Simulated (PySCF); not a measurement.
This PySCF input asks for the NMR shieldings of SMILES C#CC[C](=C)[GaH2-][NH3+], C$_{5}$H$_{10}$GaN; the geometry comes from GFN2-xTB.

```python
import basis_set_exchange as bse
import numpy as np
from pyscf import gto, dft
from pyscf.prop import nmr

atoms = """
C    -2.427712    1.580543    0.637378
C    -2.250241    0.390492    0.567737
C    -1.767850   -0.968468    0.439774
C    -0.299659   -0.840365    0.052221
C     0.296568   -1.849234   -0.575696
Ga    0.377803    0.997885    0.527651
N     2.508666    0.589296    0.359314
H    -2.777396    2.571616    0.714105
H    -1.854190   -1.477070    1.406606
H    -2.350347   -1.527273   -0.299849
H    -0.213700   -2.773139   -0.826090
H     1.336799   -1.803700   -0.871150
H     0.399605    2.148542   -0.493806
H     0.429769    1.414222    2.010763
H     2.752793    0.349980   -0.600366
H     2.772035   -0.191940    0.957859
H     3.060059    1.400642    0.633103
"""
names = dict.fromkeys(["C", "Ga", "N", "H"], "pcSseg-1")
basis = {el: gto.basis.parse(bse.get_basis(n, elements=[el], fmt="nwchem")) for el, n in names.items()}
mol = gto.M(atom=atoms, basis=basis, charge=0, verbose=0)
mf = dft.RKS(mol, xc="PBE0")
mf.grids.level = 2
mf.grids.alignment = dft.numint.BLKSIZE   # the property module wants whole blocks of grid points
mf.conv_tol = 1e-9
mf.kernel()

calc = nmr.RKS(mf)   # GIAO
C = mf.mo_coeff
Co = C[:, mf.mo_occ > 0]
resp = mf.gen_response(singlet=True, hermi=2)
def vind(x):   # induced exchange potential for any number of trial vectors
    d = np.einsum("pi,xij,qj->xpq", C, 2 * x.reshape(-1, C.shape[1], Co.shape[1]), Co, optimize=True)
    return np.einsum("xpq,pi,qj->xij", resp(d - d.transpose(0, 2, 1)), C, Co, optimize=True).ravel()
mo1, _ = nmr.rhf.solve_mo1(calc, with_cphf=vind)
sigma = calc.kernel(mo1)
for i, s in enumerate(sigma):   # ppm
    w = np.linalg.eigvalsh((s + s.T) / 2)
    print("%2d %-2s iso %8.1f  s11 %8.1f  s22 %8.1f  s33 %8.1f" % (i, mol.atom_pure_symbol(i), w.mean(), *w))
```

Task: What are the results?

Result: 
```
 0 C  iso    107.0  s11     34.7  s22     42.1  s33    244.4
 1 C  iso     92.4  s11    -13.6  s22      5.7  s33    285.1
 2 C  iso    155.8  s11    140.9  s22    154.0  s33    172.5
 3 C  iso     15.6  s11   -104.7  s22     -6.0  s33    157.4
 4 C  iso     60.5  s11    -58.1  s22     90.3  s33    149.5
 5 Ga iso   1560.6  s11   1501.1  s22   1569.0  s33   1611.8
 6 N  iso    238.5  s11    224.7  s22    243.4  s33    247.6
 7 H  iso     29.9  s11     24.3  s22     25.8  s33     39.6
 8 H  iso     28.3  s11     24.2  s22     27.2  s33     33.6
 9 H  iso     28.6  s11     24.3  s22     27.8  s33     33.9
10 H  iso     25.7  s11     22.3  s22     24.7  s33     30.2
11 H  iso     26.5  s11     23.6  s22     24.7  s33     31.2
12 H  iso     27.3  s11     19.8  s22     24.6  s33     37.6
13 H  iso     27.3  s11     19.8  s22     24.6  s33     37.3
14 H  iso     29.8  s11     23.5  s22     26.4  s33     39.5
15 H  iso     29.9  s11     23.8  s22     26.4  s33     39.6
16 H  iso     30.0  s11     23.5  s22     25.8  s33     40.6
```

These numbers come from an equivalent density-fitted implementation of the same equations, which agrees with the script to about 0.01 ppm for H and up to a few tenths of a ppm for heavy atoms, so last digits may differ.

Relativistic effects, spin–orbit coupling among them, are left out; they matter for Ga and for the light atoms bonded to it.

Size and cost of the density-fitted run: 193 basis functions, 35 s wall time on 1 thread of an Arm Neoverse V2, shared host; peak memory 0.99 GiB.
